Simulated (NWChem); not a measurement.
```csv
,SMILES,formula,geometry optimised at
A,[InH]([SH])[SH],InH3S2,PBE0/def2-SVP
B,SBS,BH3S2,PBE0/def2-SVP
C,[SiH]N,"SiNH3, singlet",PBE0/def2-SVP
D,[SH][GaH][SH],GaH3S2,PBE0/def2-SVP
```

Q: Rank by vertical ionisation energy (ΔSCF), lowest first, as NWChem gives it at PBE/def2-SVP; def2 core potentials past Kr. Flexible species stand in one conformer each, which need not be the lowest.

A: C (8.60 eV), A (8.85 eV), D (9.11 eV), B (9.39 eV)
